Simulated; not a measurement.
```yaml
crystal:
  periodic: [false, false, false]
  atoms:
    - {symbol: B, position_ang: [0.126559, -1.437426, 0.308456]}
    - {symbol: B, position_ang: [0.309843, -0.401581, 1.804605]}
    - {symbol: B, position_ang: [0.384913, 1.188593, -0.872684]}
    - {symbol: B, position_ang: [-0.761612, 0.325982, -1.846275]}
    - {symbol: B, position_ang: [0.523178, -0.534523, -1.180185]}
    - {symbol: B, position_ang: [-1.108679, -1.177194, -0.976608]}
    - {symbol: B, position_ang: [0.088147, 1.343042, 1.235092]}
    - {symbol: B, position_ang: [1.101160, 0.138456, 0.374387]}
    - {symbol: H, position_ang: [-1.019397, 1.756285, 0.963799]}
    - {symbol: H, position_ang: [-1.504172, -2.134424, -1.607548]}
    - {symbol: H, position_ang: [0.995361, -0.763429, 2.725671]}
    - {symbol: H, position_ang: [-1.088256, 0.650033, -2.959377]}
    - {symbol: H, position_ang: [0.657456, -2.506914, 0.497595]}
    - {symbol: H, position_ang: [2.294954, 0.256709, 0.503480]}
    - {symbol: H, position_ang: [1.314648, -1.096244, -1.893868]}
    - {symbol: H, position_ang: [0.955799, 2.177992, -1.254305]}
    - {symbol: H, position_ang: [-0.633749, -1.218253, 1.467218]}
    - {symbol: H, position_ang: [-0.934117, 1.374861, -1.049360]}
    - {symbol: H, position_ang: [0.755990, 2.132650, 1.866242]}
    - {symbol: H, position_ang: [-0.533840, 0.479740, 2.198710]}
    - {symbol: H, position_ang: [-1.924195, -0.554345, -0.305023]}
basis:
  gaussian: {orbitals: def2-SVPD}
total_charge: -1
hamiltonian: {xc: {name: M06-2X}}
```

```sh
$ dft run in.yaml --threads 4 --pin off --events-out ev --progress --plain --max-ram 4787MiB
```

Shortened log:

```
Error: YAML parse error: error: line 28 column 19: hamiltonian.xc: no functional is named "M06-2X"; the names, which are not case-sensitive, are SVWN5, SPW92, PBE, PBE0, PBEsol, revPBE, revPBE0, RPBE, rPW86-PBE, HSE06, wPBEh, LC-wPBE, HISS, HF, BLYP, B3LYP, B3LYP5, BHLYP, CAM-B3LYP, r2SCAN, r2SCANh, r2SCAN0, r2SCAN50, B97, wB97, wB97X, wB97X-V, B97M-V, wB97M-V, B2PLYP, B2GP-PLYP, PBE0-DH, PBE-QIDH
26 |   gaussian: {orbitals: def2-SVPD}
27 | total_charge: -1
28 | hamiltonian: {xc: {name: M06-2X}}
```

(1) What is wrong with this run?

Answers

(1) The method's name isn't one that the program takes here. The input was rejected before any iteration.

Time and hardware: the calculation behind this (21 atoms in its input) lasted 0.05 s of wall time on 4 threads of Arm Neoverse V1. The host was shared, and the program was a development build.
